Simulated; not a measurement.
`[OH][Nb]([OH])([OH])=[S]` and `[CH3][Nb]([OH])([OH])=[S]` differ in one atom or group.

PBE0-D4/def2-TZVP geometries, multiplicity 1. Each molecule was computed in one conformer, which needn't be the lowest.

Elements past krypton have def2 core potentials.

```tsv
property	`[OH][Nb]([OH])([OH])=[S]`
size of the dipole moment (ωB97M-V/def2-TZVPP) / D	0.13
size of the dipole moment (PBE/def2-TZVPP) / D	0.17
HOMO–LUMO gap (ωB97M-V/def2-TZVPP) / eV	10.33
HOMO energy (PBE0/def2-TZVPP) / eV	-7.77
HOMO energy (PBE/def2-TZVPP) / eV	-6.58
LUMO energy (B3LYP/def2-TZVPP) / eV	-1.82
```

Q: Give the same properties after the change, and the shifts. (An estimate is asked.)

A: the program gave:
| property | `[CH3][Nb]([OH])([OH])=[S]` | shift |
| --- | --- | --- |
| size of the dipole moment (ωB97M-V/def2-TZVPP) / D | 1.51 | 1.38 |
| size of the dipole moment (PBE/def2-TZVPP) / D | 1.49 | 1.32 |
| HOMO–LUMO gap (ωB97M-V/def2-TZVPP) / eV | 10.12 | -0.21 |
| HOMO energy (PBE0/def2-TZVPP) / eV | -7.58 | 0.19 |
| HOMO energy (PBE/def2-TZVPP) / eV | -6.42 | 0.16 |
| LUMO energy (B3LYP/def2-TZVPP) / eV | -1.91 | -0.09 |

With PBE0 the HOMO rises by 0.19 eV and the LUMO falls by 0.08 eV, so the gap narrows by about 0.27 eV. PBE moves the HOMO by 0.16 eV and ωB97M-V by 0.17 eV. The zero-point energy changes by 58.2 kJ/mol with +6 modes. Dipoles are sizes alone; their direction can turn.

B3LYP here is the variant with VWN-RPA as its local correlation; programs differ in this.

Wall-clock times of runs on species here (8 to 10 atoms): PBE0-D4/def2-TZVPP single point (2 runs), 1.7 to 2.1 s each; B97M-V/def2-TZVPP single point (2 runs), 4 to 5.5 s each; wB97M-V/def2-TZVPP single point (2 runs), 5.5 to 7 s each; PBE0-D4/def2-TZVP relaxation (2 runs), 11 to 13 s each; PBE0-D4/def2-TZVP vibrational analysis (2 runs), 63 to 92 s each. They ran on 4 threads of Intel Xeon 6975P-C. The hosts were shared, so the times are rough. The program was a development build.
